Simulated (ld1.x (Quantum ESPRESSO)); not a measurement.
## Pseudopotential generation for Mn (Z = 25): PAW, LDA (PZ), scalar-relativistic.

- Element: manganese (Mn)
- Generator: ld1.x (Quantum ESPRESSO) 7.5
- Type: PAW
- Functional: LDA (PZ)
- Relativity: scalar-relativistic
- Frozen core: [Ar]
- Valence charge: 7
- Reference configuration: 3d5 4s2 4p0
- Partial waves: 4s (bound): rcut 2.00, rcutus 2.80 bohr; 4s channel at 0.75 Ry: rcut 2.00, rcutus 2.80 bohr; 4p (bound, empty): rcut 2.45, rcutus 2.80 bohr; 4p channel at 0.45 Ry: rcut 2.45, rcutus 2.80 bohr; 3d (bound): rcut 1.45, rcutus 1.60 bohr; 3d channel at -0.15 Ry: rcut 1.45, rcutus 1.60 bohr
- Local potential: all-electron potential smoothed inside 1.25 bohr (lloc = -1)
- Core correction: Bessel-smoothed model core inside 0.95 bohr
- Augmentation charge: PSQ, inside the norm-conserving radii

Problem. Does the generator finish with these settings?

Solution. No. ld1.x (Quantum ESPRESSO) 7.5 stopped with "new_paw_hamiltonian: negative rho": the spherical valence density built from the smooth waves and the augmentation charge turned negative at some radius.

The run behind this lasted 0.15 s of wall time on one thread (processor not recorded).
